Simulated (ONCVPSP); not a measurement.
## Transferability test, ONCV potential for cobalt

ONCVPSP 4.0.1 input, shortened (lines: element, Z, core and valence counts, functional; n l f; lmax; l rc ep ncon nbas qcut; lloc lpopt rc5 dvloc0; l nproj debl; icmod fcfact rcfact), PBE, scalar-relativistic:

```
  Co 27.00    3    5        4      upf
    1    0    2.00
    2    0    2.00
    2    1    6.00
    3    0    2.00
    3    1    6.00
    3    2    7.00
    4    0    1.50
    4    1    0.50
    3
    0    1.15    0.00    4    7   11.50
    1    1.15    0.00    4    8   12.30
    2    1.45    0.00    4    8    9.10
    3    1.50    0.45    5    9    6.50
    4    5    0.75    4.00
    0    2    3.30
    1    2    1.80
    2    2    2.00
    3    2    2.20
    0    0.00    0.00
```

Energies are relative to the spin-unpolarised reference configuration 3s2 3p6 3d7 4s1.5 4p0.5; without spin polarisation the order of configurations can differ from experiment. Not all tests gave a result: 1 of 4 tests not solved or not reliable.

```csv
valence configuration,charge,ΔE all-electron (eV),error AE − PS (meV)
3s2 3p6 3d7 4s2 4p0,0,-2.136,+0.3
3s2 3p6 3d7 4s1 4p0,+1,6.895,+0.3
3s2 3p6 3d7 4s0 4p0,+2,23.681,+5.1
```

Timing: the ONCVPSP run behind this needed 6.5 s of wall time on one thread (processor not recorded).
